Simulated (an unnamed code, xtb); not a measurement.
## CHBrFSi: where a starting geometry ends

The starting geometry of this gas-phase doublet has its atoms placed at random.

```
atom    x (Å)    y (Å)    z (Å)
   C   0.1902  -0.2958   0.4037
  Br   0.3539   0.1194  -2.0390
   F  -1.2534  -0.2659   0.8209
  Si  -0.6804  -1.5509  -0.3146
   H  -0.8095  -0.0205   1.6670
```

Task: One run relaxed it with r2SCAN-D4/def2-SVP. What is a likely outcome?

Result: It ends as a structure given below by its coordinates. Distances that change by over a tenth: C1–F3 (1.50 → 1.33 Å), C1–Si4 (1.69 → 1.88 Å), Br2–Si4 (2.61 → 2.28 Å). Contacts that open: F3–Si4 (1.81 → 2.77 Å), F3–H5 (0.99 → 2.02 Å). Contacts that close: C1–H5 (1.63 → 1.10 Å).

The energy falls by 8.23 eV over 24 steps:

| step | E − E(last) (eV) |
| --- | --- |
| 1 | 8.229 |
| 4 | 4.213 |
| 6 | 3.637 |
| 9 | 1.717 |
| 11 | 1.185 |
| 14 | 0.582 |
| 16 | 0.319 |
| 19 | 0.032 |
| 21 | 0.008 |
| 24 | 0.000 |

Final geometry (Å):

```yaml
atoms:
  - { symbol: C, position_ang: [-0.6964, -0.3867, 0.6964] }
  - { symbol: Br, position_ang: [0.7930, 0.0228, -1.9227] }
  - { symbol: F, position_ang: [-1.4586, -0.8068, 1.7022] }
  - { symbol: Si, position_ang: [-0.6875, -1.3786, -0.9004] }
  - { symbol: H, position_ang: [-0.1497, 0.5357, 0.9625] }
```

From the same start GFN2-xTB reaches the same bonding as this run.

From so rough a start the end depends on the optimiser's path, so another program may land elsewhere. No frequencies were run, so the end isn't proven a minimum. Open shells are spin-unrestricted. Run with the unnamed code, 72 s on 1 thread of AMD EPYC 9R45 96-Core Processor (Zen 5), on a shared host.
